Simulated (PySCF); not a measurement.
**State search for CaAt⁺**

Unrestricted PBE0; Ca def2-SVP, At def2-SVP with ECP60; scalar-relativistic core potentials (PySCF 2.14). Outer shells of the fragments: Ca+ 4s1; At 5d10 6s2 6p5.

Followed along the bond (rough minima from three points):

```
2Ms+1  unpaired  ⟨S²⟩ at the start  R at minimum (Å)  Te (eV)
    1      none               0.00              2.78     0.00
    3  σ ↑, π ↑               2.00  none in the scan   ≤ 2.48
```

Solutions found at the starting distance of 3.115 Å, counted from the lowest of them; the search is not exhaustive and high or unbound solutions are not listed, so other states can lie among these:

```
2Ms+1  unpaired   term  E (eV)  ⟨S²⟩  ⟨Lz²⟩   μ (D)
    1      none    ¹Σ⁺    0.00  0.00   0.00  -17.29
    3  σ ↑, π ↑     ³Π    2.20  2.00   1.01   -7.86
    1  σ ↓, π ↑  mixed    2.21  1.00   1.01   -7.86
    3      σ ↑↑    ³Σ⁺    3.04  2.00   0.00   -8.54
    3  π ↑, δ ↑  mixed    3.63  2.00   4.99   -9.53
    1  π ↑, δ ↓  mixed    3.63  1.00   5.00   -9.54
    3      π ↑↑  mixed    3.66  2.00   2.00   -9.49
    1      π ↑↓  mixed    3.67  1.00   2.00   -9.43
```

A term symbol is given only where ⟨S²⟩ and ⟨Lz²⟩ are close to those of a pure state; real π, δ and φ orbitals otherwise mix terms. A positive dipole points towards At; it is taken about the centre of mass and depends on that origin.

Spin–orbit coupling is left out, which matters for elements this heavy, above all for dissociation energies. Counting both spins, an empty level lies below a filled one in some of these solutions, because spin and occupation are held.

Timing: the PySCF run behind this (2 atoms in its input) took 8 s on one thread of Intel Xeon Platinum 8488C (Sapphire Rapids). The host was shared with other jobs.
